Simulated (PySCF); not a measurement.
**NMR parameters of Cu(AsMe3)(OH)**

Cu(AsMe3)(OH), C3H10AsCuO, point group C1.

Geometry:
```csv
atom,x (Å),y (Å),z (Å)
Cu1,0.027,-0.018,-2.329
As2,-0.033,0.029,-0.075
C3,-1.147,-1.291,0.816
C4,1.659,-0.231,0.844
C5,-0.662,1.670,0.753
H6,-1.091,-1.179,1.909
H7,-0.811,-2.298,0.532
H8,-2.187,-1.167,0.486
H9,2.079,-1.205,0.558
H10,2.361,0.554,0.531
H11,1.525,-0.193,1.935
H12,-0.013,2.501,0.443
H13,-1.684,1.881,0.408
H14,-0.653,1.585,1.849
O15,0.033,0.023,-4.115
H16,0.562,-0.695,-4.476
```

GIAO calculations in PySCF on the PBE0-D3(BJ)/def2-SVP structure: isolated species, non-relativistic, equivalent atoms averaged; basis pcSseg-1 (pcSseg-2 on Cu).

(1) Give the isotropic shieldings (ppm) with B3LYP, PBE, PBE0.

(2) And the chemical shifts, against references computed in the same way?

(3) Which part of the shielding of As2 depends on the functional?

(4) What couplings does PBE/pcJ-1 (pcSseg-1 on As, pcSseg-1 on Cu) (without the spin–dipole term) give?

Answers

(1) 
| atoms | environment | B3LYP | PBE | PBE0 |
| --- | --- | --- | --- | --- |
| As2 | arsenic bonded to 3 C, Cu | 1329 | 1321 | 1393 |
| Cu1 | Cu bonded to As, O | 964 | 824 | 1004 |
| O15 | oxygen bonded to Cu, H | 328.8 | 297.3 | 335.0 |
| C3/C4/C5 | carbon bonded to As, 3 H | 163.9 | 163.7 | 170.3 |
| H6/H7/H8/H9/H10/H11/H12/H13/H14 | hydrogen on a carbon bonded to As | 30.29 | 30.08 | 30.18 |
| H16 | hydrogen on an oxygen bonded to Cu | 31.57 | 30.56 | 31.62 |
| HOMO–LUMO gap (eV) | – | 5.32 | 3.52 | 5.78 |

(2) 
```csv
atoms,"nucleus, reference",B3LYP,PBE,PBE0
As2,"$^{75}$As, AsH3",535,550,517
O15,"$^{17}$O, H2O",5.2,37.4,-0.4
C3/C4/C5,"$^{13}$C, TMS",15.3,16.3,14.1
H6/H7/H8/H9/H10/H11/H12/H13/H14,"$^{1}$H, TMS",1.09,1.11,1.09
H16,"$^{1}$H, TMS",-0.19,0.64,-0.35
```

(3) Diamagnetic: B3LYP 2877, PBE 2878, PBE0 2878 ppm; paramagnetic: B3LYP -1548, PBE -1556, PBE0 -1485 ppm. The diamagnetic part, set mainly by inner electrons, hardly moves; the paramagnetic part goes with low-lying magnetically allowed excitations and carries the spread.

(4) $^{1}J$(C3,H6) = 129.4, $^{1}J$(O15,H16) = -52.8, $^{2}J$(H6,H7) = -11.2, $^{3}J$(C3,H9) = 3.3 Hz (averaged over equivalent pairs; isotopes $^{13}$C, $^{1}$H, $^{17}$O).

Relativistic effects, spin–orbit coupling among them, are left out; they matter for As and for the light atoms bonded to it. Experimental scales use liquid or dissolved standards, which lie at an offset from isolated H2O (liquid H2O: subtract about 36 ppm).

Cost: 4 timed runs behind this (inputs of 16 atoms) took 42 to 89 s of wall time each, on one thread of Intel Xeon Platinum 8375C. For example: B3LYP/pcSseg-1 Cu:pcSseg-2 NMR shielding, 42 s; PBE0/pcSseg-1 Cu:pcSseg-2 NMR shielding, 67 s; PBE/pcSseg-1 Cu:pcSseg-2 NMR shielding, 89 s. Each time covers all that its run computed. The hosts were shared with other jobs, which can slow a run.
